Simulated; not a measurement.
C6H11BrN2⁻, that is 1-ethyl-3-methylimidazolium bromide with one electron more. Total charge -1; doublet. Geometry r2SCAN-D4/def2-SVP, that of the neutral singlet; atoms count from 1.

```xyz
20

C    -1.7658    1.6903   -1.2312
C    -1.0990    1.7277    0.1352
N    -0.4837    0.4482    0.4852
C    -1.1558   -0.7519    0.6570
C    -0.2111   -1.7265    0.7848
N     1.0283   -1.1154    0.6950
C     2.3038   -1.7800    0.5094
C     0.8391    0.1915    0.4034
H    -2.1639    2.6870   -1.4742
H    -2.6037    0.9758   -1.2478
H    -1.0262    1.3933   -1.9923
H    -0.2912    2.4743    0.1502
H    -1.8101    1.9913    0.9365
H    -2.2407   -0.8045    0.6898
H    -0.3097   -2.7969    0.9448
H     2.1858   -2.8474    0.7320
H     3.0601   -1.3512    1.1826
H     2.6057   -1.6248   -0.5433
H     1.6170    0.9474    0.4067
Br    1.5211    0.2720   -2.2237
```

The highest occupied level of the charge -1 doublet lies above zero (up to 2.61 eV). By energy differences it is unbound by 1.02 eV (vertical, to the charge 0 singlet, at PBE0-D4/def2-TZVP) and held by the finite basis. In the doublet geometry the species has come apart into loosely held pieces.

Q: Estimate the Mulliken populations from the PBE0/def2-TZVP orbitals of the program.

A: 
```json
{"atom": "C1", "charge (e)": "-0.33", "spin (α − β)": "-0.01"}
{"atom": "C2", "charge (e)": "-0.06", "spin (α − β)": "-0.08"}
{"atom": "N3", "charge (e)": "0.03", "spin (α − β)": "0.11"}
{"atom": "C4", "charge (e)": "-0.17", "spin (α − β)": "0.06"}
{"atom": "C5", "charge (e)": "-0.14", "spin (α − β)": "-0.06"}
{"atom": "N6", "charge (e)": "0.01", "spin (α − β)": "0.06"}
{"atom": "C7", "charge (e)": "-0.27", "spin (α − β)": "-0.02"}
{"atom": "C8", "charge (e)": "-0.07", "spin (α − β)": "0.57"}
{"atom": "H9", "charge (e)": "0.04", "spin (α − β)": "0.04"}
{"atom": "H10", "charge (e)": "0.08", "spin (α − β)": "0.00"}
{"atom": "H11", "charge (e)": "0.17", "spin (α − β)": "0.00"}
{"atom": "H12", "charge (e)": "0.07", "spin (α − β)": "0.04"}
{"atom": "H13", "charge (e)": "0.02", "spin (α − β)": "0.07"}
{"atom": "H14", "charge (e)": "0.09", "spin (α − β)": "0.01"}
{"atom": "H15", "charge (e)": "0.09", "spin (α − β)": "0.01"}
{"atom": "H16", "charge (e)": "0.08", "spin (α − β)": "0.00"}
{"atom": "H17", "charge (e)": "0.05", "spin (α − β)": "0.07"}
{"atom": "H18", "charge (e)": "0.16", "spin (α − β)": "0.01"}
{"atom": "H19", "charge (e)": "0.02", "spin (α − β)": "0.08"}
{"atom": "Br20", "charge (e)": "-0.87", "spin (α − β)": "0.05"}
```
Mulliken values and Mayer orders depend strongly on the basis.

Q: Where does the spin sit?

A: Summed by element: C 0.46, N 0.17, H 0.32, Br 0.05, of 1 unpaired in all. Largest on single atoms: C8 0.57, N3 0.11, H19 0.08.

Q: And the Mayer bond orders between bonded heavy atoms (over 0.3)?

A: C1–C2 1.04 (1.52 Å); C2–N3 0.97 (1.46 Å); N3–C4 1.07 (1.39 Å); N3–C8 1.09 (1.35 Å); C4–C5 1.74 (1.36 Å); C5–N6 1.15 (1.38 Å); N6–C7 0.97 (1.45 Å); N6–C8 1.12 (1.35 Å).
